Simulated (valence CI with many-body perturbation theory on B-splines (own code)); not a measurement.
E1 line list for Db41+

Calculated by valence CI with perturbative core correlation (CI+MBPT): four valence electrons over a frozen Dirac-Fock core [Kr] 4d10 4f14, radial functions for each j: 11 s, 11 p, 10 d, 8 f, 5 g, 2 h, with the one-electron correlation potential Σ1 (screened to all orders), the two-electron term Σ2, the three-electron term Σ3, Breit, model QED; selected single and double excitations, second order for the rest, scaled by the run's own slope (own B-spline code, finite nucleus).

The last digits are not significant, and no measured levels were compared; by estimate large intervals hold to a few tenths of a per cent, small ones and those within an open d or f shell to about a per cent. The list stops below the first excitations out of the core. The start configuration was taken from a lighter ion of the sequence.

Lines 1 to 5 of 5 in falling wavelength, among levels below 308.00 eV, chosen from the strongest by gf and those to the six lowest levels. Wavelengths and rates use the calculated energies. Electric multipoles are in the length gauge, E1 and E2 with the static RPA response of the core. Weak lines are less certain than strong ones. Lines between different terms over intervals too small for the method are left out, as are lines whose strength nearly cancels.

Levels are named by their leading jj configuration (3d3/2^4 stands for four electrons in 3d with j = 3/2), which in mixed levels can hold well under half, so a name can repeat and another be missing.

```tsv
λ vac (nm)	Upper	Lower	A (s⁻¹)	S (a.u.) with core polarisation	S without
13.42	(5s 5p1/2^2 5p3/2) J=2	(5s^2 5p1/2 5p3/2) J=2	1.81e+10	1.08e-01	1.26e-01
12.96	(5s 5p1/2^2 5p3/2) J=2	(5s^2 5p1/2 5p3/2) J=1	1.97e+10	1.06e-01	1.24e-01
12.02	(5s 5p1/2^2 5p3/2) J=1	(5s^2 5p1/2 5p3/2) J=2	5.41e+10	1.39e-01	1.62e-01
11.65	(5s 5p1/2^2 5p3/2) J=1	(5s^2 5p1/2 5p3/2) J=1	1.48e+10	3.46e-02	4.01e-02
4.489	(5s 5p1/2^2 5p3/2) J=1	(5s^2 5p1/2^2) J=0	1.32e+12	1.77e-01	2.03e-01
```

The run behind this took 1.7 min of wall time on one thread of Arm Neoverse V2. The host was shared with other jobs, which can slow a run.
